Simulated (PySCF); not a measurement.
MdOCl, singlet: structure and spectrum

Computed with PySCF, B3LYP, basis Md Stuttgart RSC 1997 with ECP60, O def2-SVP, Cl def2-SVP (scalar-relativistic core potentials, no spin–orbit coupling, density fitting).

The structure is a minimum.

```xyz
3
charge 0 multiplicity 1, angstrom
Md    0.0000    0.0000   -0.1924
O     0.0000    0.0000   -2.0045
Cl    0.0000    0.0000    2.3337
```

| Quantity | Value |
| --- | --- |
| Point group | C∞v |
| Bond lengths | Md–Cl 2.526 Å, Md–O 1.812 Å |
| Bond angles | Cl–Md–O 180.0° |
| Rotational symmetry number | 1 |
| Enthalpy at 298.15 K above 0 K | 14.33 kJ/mol |
| Heat capacity Cp at 298.15 K | 55.6 J/(mol K) |
| Principal polarisabilities | 24.5, 24.5, 74.6 bohr³ |
| Lowest empty level | -2.93 eV |
| Dipole moment | 0.16 D |
| Highest occupied level | -6.25 eV |
| Rotational constants | 0.06379 cm⁻¹ |
| Principal quadrupole moments (Buckingham, traceless) about the centre of mass | -24.93, 12.46, 12.46 D Å |
| Entropy at 298.15 K and 1 bar | 300.9 J/(mol K) |
| Zero-point energy | 7.0 kJ/mol |

Harmonic modes (masses in u: Md 258.098, O 15.995, Cl 34.969):
| symmetry | ω (cm⁻¹) | IR (km/mol, summed over degenerate members) |
| --- | --- | --- |
| π | 58 | 81.1 |
| σ+ | 293 | 35.5 |
| σ+ | 766 | 106 |

In C∞v the vibrations span π + 2σ+.

Charges (e):
| atom | Mulliken | Löwdin | polar tensor | Mayer order to Md1 |
| --- | --- | --- | --- | --- |
| Md1 | 0.89 | 0.31 | 1.55 | – |
| O2 | -0.47 | -0.16 | -0.86 | 2.08 |
| Cl3 | -0.42 | -0.15 | -0.69 | 0.93 |

Mulliken populations on Md1 (electrons outside its core potential): s 4.15, p 12.10, d 10.97, f 12.88.

Other isomers or separated fragments may lie lower. At the minimum of this search the closed-shell solution is unstable towards spin polarisation, so a lower open-shell solution exists. No spin–orbit coupling is included, which matters more the heavier the element.

The final relaxation and frequency run took roughly 2.7 core-minutes on a shared host.
